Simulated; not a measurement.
The numbers below are computed, except where a source is named.
All-electron atom: Br14+ in [He] 2s2 2p5 3s2 3p6 3d4 (not the ground configuration).

Level of theory: scalar-relativistic Kohn-Sham, r2SCAN, spin-polarised, spherical densities, finite nucleus; open shells are filled with parallel spins first; meta-GGA in the generalised Kohn-Sham scheme; Fermi nuclear charge, rms radius 4.1629 fm (a radial shooting solver on a logarithmic mesh with Libxc functionals).

Energy parts (hartree):
total: -2457.41590
kinetic: 2513.85669
electron-nucleus: -5576.42948
Hartree: 680.88959
exchange-correlation: -75.73270

Orbitals (lengths in bohr, moments of r in powers of bohr):
| orbital | occ. | eigenvalue (hartree) | <r^2> |
|---|---|---|---|
| 1s up | 1 | -511.0549 | 0.002461 |
| 1s down | 1 | -510.7592 | 0.002458 |
| 2s up | 1 | -82.82851 | 0.04124 |
| 2s down | 1 | -82.04329 | 0.04114 |
| 2p up | 3 | -75.55100 | 0.03240 |
| 2p down | 2 | -74.75874 | 0.03233 |
| 3s up | 1 | -23.69146 | 0.2851 |
| 3s down | 1 | -23.24263 | 0.2898 |
| 3p up | 3 | -21.24570 | 0.2835 |
| 3p down | 3 | -20.76009 | 0.2897 |
| 3d up | 4 | -17.40857 | 0.2482 |
| 3d down | 0 | -16.81368 | 0.2574 |

The highest occupied level is 3d up at -473.71 eV. Spin moment in Bohr magnetons: 5. The electron density at the nucleus is 4.517e+04 e/bohr^3 (large components only). The density falls to 0.001 e/bohr^3 at r = 1.43 bohr. The spin density at the nucleus is -6.80 e/bohr^3 (1s -16.60, 2s -3.05, 3s 12.84). Summed over all electrons, <r^2> = 3.536 bohr^2, which gives a Langevin (diamagnetic) susceptibility term of -2.8 x 10^-6 cm^3/mol.

Run time: the run behind this needed 0.25 s of wall time on one thread (processor not recorded).
